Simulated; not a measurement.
**Ligand exchange: C2H4ClI + SiH(CH3)Cl2 → C2H5I + Si(CH3)Cl3**

Gas-phase species: C2H4ClI `CC(Cl)I`, singlet; SiH(CH3)Cl2 (methyldichlorosilane), singlet; C2H5I `CCI`, singlet; Si(CH3)Cl3 (methyltrichlorosilane), singlet. The partners trade Cl for H: C–Cl and Si–H bonds give way to C–H and Si–Cl.

Shapes, held fixed at every level: PBE0-D4/def2-TZVP. Programs: an electronic-structure code. The zero-point and thermal change to 298 K, harmonic and unscaled (PBE0-D4/def2-TZVP), is +7.4 kJ/mol.

```csv
level,kind,ΔH(298 K) (kJ/mol),less CCSD(T)/def2-TZVPP,core time (sum over the molecules)
PBE-D4/def2-TZVPP,GGA,-156.0,+4.5,27 s
B3LYP-D4/def2-TZVPP,global hybrid,-160.9,-0.4,50 s
BHLYP-D4/def2-TZVPP,global hybrid,-167.8,-7.3,39 s
PBE0-D4/def2-TZVPP,global hybrid,-162.8,-2.3,35 s
r2SCAN0-D4/def2-TZVPP,global hybrid,-168.4,-7.9,58 s
wB97M-V/def2-TZVPP,range-separated hybrid,-164.7,-4.2,2.1 min
MP2/def2-SVP,perturbation theory,-163.0,-2.5,–
CCSD(T)/def2-TZVPP,coupled cluster or CI,-160.5,0.0,–
```

The highest level, CCSD(T)/def2-TZVPP, gives ΔH(298 K) = -160.5 kJ/mol; the levels span -168.4 to -156.0. The column of differences is taken from that level and isn't an error. No measured value is set beside it here. For atoms past krypton def2 sets carry core potentials with scalar relativity. Outer-core shells of I are correlated, in sets that cover them unevenly. Core time is wall time times threads, on shared x86 and Arm servers, and rough.

Time and hardware: 36 timed runs behind this (inputs of 8 atoms) needed 1.4 s to 1.9 min of wall time each (median 3.7 s), on 2 to 4 threads of Arm Neoverse V2 (where recorded). Of these: PBE-D4/def2-TZVPP single point (4 runs), 1.4 to 2.5 s each; PBE0-D4/def2-TZVP vibrational analysis (4 runs), 51 s to 1.9 min each. This isn't a like-for-like benchmark. Some hosts were shared with other jobs. The program was a development build.
